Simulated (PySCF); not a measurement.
Method: PySCF 2.14.0 with CAM-B3LYP-D3(BJ)/def2-TZVP // CAM-B3LYP-D3(BJ)/def2-SVP. Gas-phase values, no solvent. One relaxed conformer stands for a flexible species; it need not be the lowest. Excitations are Tamm–Dancoff values on a coarser integration grid. The basis has no diffuse functions, so Rydberg states are missing or too high.

Reference species (SMILES): `C[N](C)[In]([N](C)C)[N](C)C` (neutral, multiplicity 1).

| Property | Value |
|---|---|
| T1 excitation (TDA) | 3.64 eV |
| S1 oscillator strength | 0.002 |

Changed species: `C[N](C)[In]([F])[N](C)C` (C–N–In–F torsion 180°, F–In–N–C torsion 180°) (2 of 3 F replaced by N(CH3)2; the reference has 3 of 3 F replaced by N(CH3)2).

### Question
What does the change do to the T1 excitation (TDA) and S1 oscillator strength?

### Answer
the T1 excitation (TDA) falls by 0.41 eV, to 3.23 eV; the S1 oscillator strength hardly moves.
